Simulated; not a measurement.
Reactions of AlClH3In (`[AlH2][InH][Cl]`).

Gas-phase electronic energies from the program, PBE0-D4/def2-TZVP geometries. CBS: MP2 limit from def2 TZ/QZ plus the TZ coupled-cluster correction, frozen cores. This one scheme is used for every species. Double bonds are as drawn, so ΔE can hold a change between cis and trans. Functionals use def2-TZVPP. B3LYP here is the variant with VWN-RPA as its local correlation; programs differ in this. def2 core potentials past Kr. For In, Se outer-core shells are correlated without core-valence functions, which leaves a few kJ/mol of doubt a bond. Scalar relativity is left out up to krypton. One conformer a species, not always the lowest.

| reaction | ωB97M-V (eV) | r2SCAN-D4 (eV) | CCSD/CBS(def2) (eV) | B3LYP-D4 (eV) |
| --- | --- | --- | --- | --- |
| `[AlH2][InH][Cl]` + `C1O[SiH2][SiH2]1` → `[AlH2][CH]1O[SiH2][SiH2]1` + `[Cl][InH2]` | 0.51 | 0.55 | 0.62 | 0.58 |
| `[AlH2][InH][Cl]` + `Cl[SiH]1C[SiH2]N1` → `[AlH2][SiH]1C[SiH2]N1` + `[Cl][InH][Cl]` | 0.71 | 0.67 | 0.67 | 0.67 |
| `[AlH2][InH][Cl]` + `CC(=O)O[SiH3]` → `[CH3][InH][Cl]` + `O=[C]([AlH2])O[SiH3]` | 0.61 | 0.68 | 0.64 | 0.64 |
| `[AlH2][InH][Cl]` + `O/C=C\Cl` → `O/[C]([AlH2])=C\Cl` + `[Cl][InH2]` | 0.34 | 0.37 | 0.44 | 0.39 |
| `[AlH2][InH][Cl]` + `[CH3][AlH][SiH2]C` → `C[SiH2][AlH][AlH2]` + `[CH3][InH][Cl]` | 0.70 | 0.63 | 0.60 | 0.66 |
| `[AlH2][InH][Cl]` + `CC[SiH](F)[SiH3]` → `F[SiH]([SiH3])[CH2][AlH2]` + `[CH3][InH][Cl]` | -0.16 | -0.15 | -0.06 | -0.02 |
| `[AlH2][InH][Cl]` + H–F → `[F][InH][Cl]` + `[AlH3]` | -0.11 | -0.09 | -0.03 | -0.08 |
| `[AlH2][InH][Cl]` + `NC[SiH3]` → `NC[SiH2][AlH2]` + `[Cl][InH2]` | 0.57 | 0.53 | 0.60 | 0.58 |
| `[AlH2][InH][Cl]` + `N=C(N)O` → `N=C(O)[NH][AlH2]` + `[Cl][InH2]` | -0.64 | -0.58 | -0.58 | -0.58 |
| `[AlH2][InH][Cl]` + `B[Se]C` → `C[Se][InH][Cl]` + `[BH2][AlH2]` | 0.74 | 0.79 | 0.70 | 0.74 |

(1) Give the CCSD(T)/CBS values in the same order. (Best estimate.)

Largest T1 diagnostic: 0.016, for `O=[C]([AlH2])O[SiH3]`.

Results:

(1) Computed: 0.58, 0.65, 0.59, 0.40, 0.58, -0.12, -0.03, 0.58, -0.60, 0.72 eV.

Wall-clock times of runs on species here (2 to 14 atoms): PBE0-D4/def2-TZVPP single point (26 runs), 0.15 to 7 s each; r2SCAN-D4/def2-TZVPP single point (26 runs), 0.5 to 9 s each; PBE0-D4/def2-TZVP relaxation (26 runs), 0.76 to 98 s each; PBE0-D4/def2-TZVP vibrational analysis (19 runs), 1.2 s to 4.4 min each. They ran on 2 to 4 threads of various AMD EPYC, Arm Neoverse and Intel Xeon processors (where recorded). Some hosts were shared with other jobs. The program was a development build.
